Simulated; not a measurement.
**A basis-limit estimate, worked out**

An elementary step of CH9ClSi2, singlet (CH₆Si ([CH3][SiH3]) + SiH₃Cl ([SiH3][Cl]) → CH₆Si ([CH3][SiH3]) + SiH₃Cl ([SiH3][Cl]); bonds formed: Si1–Cl7, C2–Si6; bonds broken: Si1–C2, Si6–Cl7). “Start” is the structure reached by relaxing down from the saddle towards the reactants; PBE0-D4/def2-TZVP structures. The saddle:

Si1  (-0.445, 1.198, 0.777)
C2  (-0.368, 0.126, -0.983)
H3  (-0.368, 0.571, 2.109)
H4  (-1.921, 1.316, 0.531)
H5  (0.035, 2.586, 0.619)
Si6  (0.550, -1.389, 0.072)
Cl7  (1.982, 0.591, 0.629)
H8  (0.442, -1.536, 1.535)
H9  (-0.537, -2.283, -0.450)
H10  (1.760, -1.899, -0.603)
H11  (-1.361, -0.167, -1.308)
H12  (-0.168, 1.179, -1.263)
H13  (0.398, -0.293, -1.664)
(Å)

Computed with an electronic-structure code (basis: def2-TZVPP and def2-QZVPP); correlated methods freeze the cores.

Energies in eV:

| quantity | saddle | start |
| --- | --- | --- |
| Hartree–Fock, triple zeta (X = 3) | -29400.12253 | -29403.74772 |
| Hartree–Fock, quadruple zeta (X = 4) | -29401.03120 | -29404.65498 |
| MP2 correlation, X = 3 | -18.42345 | -17.51973 |
| MP2 correlation, X = 4 | -19.84441 | -18.90006 |
| CCSD(T) correlation, X = 3 | -21.08433 | -20.27060 |

(1) Work out the barrier at the basis limit: extrapolate Hartree–Fock as E(X) = E∞ + A exp(−7.88 √X) and the MP2 correlation as E(X) = E∞ + B X^−2.97 (the exponents that Neese and Valeev fitted for def2-TZVPP and QZVPP), then add CCSD(T) − MP2 in triple zeta.

T1 diagnostic: at most 0.011.

## Answers

(1) Each step is linear, so take the differences first (saddle − start): Hartree–Fock 3.62519 (X = 3) and 3.62378 (X = 4); MP2 correlation -0.90372 and -0.94435; CCSD(T) correlation -0.81373.
Two points give E∞ = E(4) + w [E(4) − E(3)], with w = 1/(exp(7.88 (2 − √3)) − 1) = 0.1377 for Hartree–Fock and w = 1/((4/3)^2.97 − 1) = 0.7407 for the correlation.
Hartree–Fock: 3.62378 + 0.1377 × (-0.00141) = 3.6236 eV.
MP2 correlation: -0.94435 + 0.7407 × (-0.04063) = -0.9744 eV.
CCSD(T) − MP2: -0.81373 − (-0.90372) = 0.0900 eV.
Sum: 3.6236 + (-0.9744) + 0.0900 = 2.7392 eV, or 63.17 kcal/mol. Plain CCSD(T) in triple zeta gives 2.8115 eV, so the larger basis shifts the result by -0.0723 eV.

Ligand swaps between two centres remove the fluorinated layer in thermal atomic layer etching, and scramble precursors in the gas phase.

Labels in which every atom is bracketed show which atoms are joined, not bond orders.

For scale, one of the runs: CCSD(T)/def2-TZVPP, 283 basis functions, launched by `dft run in.yaml --threads 8 --pin off --events-out ev --progress --plain --max-ram 19148MiB`. The run took 78 s on 8 CPU threads of an Arm Neoverse V2 (shared host), with 7.6 GiB of host memory at its peak.
